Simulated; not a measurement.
The gradient vanishes at this geometry of [TaF4]− (point group D4h).

```xyz
5

Ta     0.0000     0.0000     0.0000
F      0.5561     0.9464     1.5770
F      1.6676    -0.9542    -0.0160
F     -1.6679     0.9539     0.0162
F     -0.5558    -0.9460    -1.5773
```
Charge -1, spin multiplicity 1.

Problem. Is this stationary point a minimum or a saddle point for B3LYP (VWN5)/def2-TZVPD with def2 ECPs, unrestricted? Give the evidence from the Hessian.

Solution. Minimum. Vibrational wavenumbers (cm⁻¹): 74, 128, 181, 181, 262, 570, 579, 579, 632. No other multiplicity that converged ends lower. At this point <S²> = 0.00. Spin–orbit coupling is left out, which matters for heavy atoms.
